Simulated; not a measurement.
input.yaml

```yaml
crystal:
  periodic: [false, false, false]
  atoms:
    - { symbol: Ta, position_ang: [0.0, 0.0, 0.0] }
    - { symbol: Cl, position_ang: [2.72, 0.0, 0.0] }
    - { symbol: F, position_ang: [0.0, 0.0, 1.93] }
    - { symbol: O, position_ang: [0.0, 0.0, -2.02] }
    - { symbol: H, position_ang: [-0.6343, -0.71, -2.3571] }
    - { symbol: F, position_ang: [-0.965, 1.6714, 0.0] }
    - { symbol: F, position_ang: [-0.965, -1.6714, 0.0] }
    - { symbol: F, position_ang: [4.52, 0.0, 0.0] }
magnetization:
  spin_polarized: true
  initial_magnetization: 1
basis:
  gaussian: { orbitals: def2-SVP }
hamiltonian:
  xc: pbe
relax:
  f_tol: 0.15
  max_steps: 25
  restrain:
    - { distance: [1, 7], at: 2.7, k: 30.0 }
    - { distance: [0, 1], at: 2.47, k: 30.0 }
output:
  orbitals: {}
```

Run as:

```bash
$ dft run input.yaml --threads 4 --pin off --max-ram 5120MiB --backend cpu --events-out ev --progress --plain --runs-dir out
```

Hardware: 4 threads of Arm Neoverse V2 (shared host).

**Question.** Roughly how long does this run take, and how much memory?

**Answer.** 2.1 min, with a peak of 0.33 GiB, for 25 ionic steps.
